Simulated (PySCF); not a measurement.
Isomers of C5H7F2NOSi, mass 163.026 u with the commonest isotopes. Method: PBE0-D3(BJ)/def2-SVP geometry optimisation, gas phase in PySCF. One conformer each, none proved a minimum here; rigid rotors.

Question: Order these by out-of-plane moment Σ m c² = (Ia + Ib − Ic)/2, smallest first.
A. `[N:1]#[C:2][C@@:3]1([CH:4]([F:5])[F:6])[CH2:7][CH2:8][O:9][SiH2:10]1` with C2–C3–C4–F5 177°, C2–C3–C7–C8 80°, C3–C7–C8–O9 43°, C7–C8–O9–Si10 -30°, C8–O9–Si10–C3 8°
B. `[N:1]#[C:2][C:3]([F:4])([F:5])[O:6][C@H:7]1[CH2:8][CH2:9][SiH2:10]1` with C2–C3–O6–C7 179°, C3–O6–C7–C8 -172°, O6–C7–C8–C9 151°, C7–C8–C9–Si10 -26°, C8–C9–Si10–C7 21°, O6–C7–Si10–C9 -136°
C. `[N:1]#[C:2][C@:3]1([CH:4]([F:5])[F:6])[CH2:7][O:8][SiH2:9][CH2:10]1` with C2–C3–C4–F5 -65°, C2–C3–C7–O8 -78°, C3–C7–O8–Si9 -27°, C7–O8–Si9–C10 5°, O8–Si9–C10–C3 18°

Answer: B (72.17 u·Å²), C (92.57 u·Å²), A (121.13 u·Å²).

Question: Order these by dipole moment, largest first.
A. `[N:1]#[C:2][C:3]([F:4])([F:5])[O:6][C@H:7]1[CH2:8][CH2:9][SiH2:10]1` with C2–C3–O6–C7 179°, C3–O6–C7–C8 -172°, O6–C7–C8–C9 151°, C7–C8–C9–Si10 -26°, C8–C9–Si10–C7 21°, O6–C7–Si10–C9 -136°
B. `[N:1]#[C:2][C@:3]1([CH:4]([F:5])[F:6])[CH2:7][O:8][SiH2:9][CH2:10]1` with C2–C3–C4–F5 -65°, C2–C3–C7–O8 -78°, C3–C7–O8–Si9 -27°, C7–O8–Si9–C10 5°, O8–Si9–C10–C3 18°
C. `[N:1]#[C:2][C@@:3]1([CH:4]([F:5])[F:6])[CH2:7][CH2:8][O:9][SiH2:10]1` with C2–C3–C4–F5 177°, C2–C3–C7–C8 80°, C3–C7–C8–O9 43°, C7–C8–O9–Si10 -30°, C8–O9–Si10–C3 8°

Answer: A (4.25 D), B (3.44 D), C (2.94 D).

Question: Order these by radius of gyration √(Σ m r²/M), largest first.
A. `[N:1]#[C:2][C:3]([F:4])([F:5])[O:6][C@H:7]1[CH2:8][CH2:9][SiH2:10]1` with C2–C3–O6–C7 179°, C3–O6–C7–C8 -172°, O6–C7–C8–C9 151°, C7–C8–C9–Si10 -26°, C8–C9–Si10–C7 21°, O6–C7–Si10–C9 -136°
B. `[N:1]#[C:2][C@:3]1([CH:4]([F:5])[F:6])[CH2:7][O:8][SiH2:9][CH2:10]1` with C2–C3–C4–F5 -65°, C2–C3–C7–O8 -78°, C3–C7–O8–Si9 -27°, C7–O8–Si9–C10 5°, O8–Si9–C10–C3 18°
C. `[N:1]#[C:2][C@@:3]1([CH:4]([F:5])[F:6])[CH2:7][CH2:8][O:9][SiH2:10]1` with C2–C3–C4–F5 177°, C2–C3–C7–C8 80°, C3–C7–C8–O9 43°, C7–C8–O9–Si10 -30°, C8–O9–Si10–C3 8°

Answer: A (2.339 Å), B (2.138 Å), C (2.074 Å).

| SMILES | point group | Ia (u·Å²) | Ib (u·Å²) | Ic (u·Å²) | κ | μa (D) | μb (D) | μc (D) |
| --- | --- | --- | --- | --- | --- | --- | --- | --- |
| N#C[C@]1(C(F)F)CO[SiH2]C1 | C1 | 301.99 | 535.62 | 652.46 | -0.62 | 0.33 | 2.82 | 1.95 |
| N#C[C@@]1(C(F)F)CCO[SiH2]1 | C1 | 343.46 | 478.61 | 579.82 | -0.39 | 0.47 | 2.05 | 2.05 |
| N#CC(F)(F)O[C@H]1CC[SiH2]1 | C1 | 198.20 | 765.86 | 819.73 | -0.96 | 4.14 | 0.16 | 0.95 |

Cost: 3 timed runs behind this (PBE0-D3(BJ)/def2-SVP geometry optimisation; inputs of 17 atoms) took 2.7 to 3.1 min of wall time each, on one thread of Arm Neoverse V1 or Intel Xeon 6975P-C. The hosts were shared with other jobs, which can slow a run.
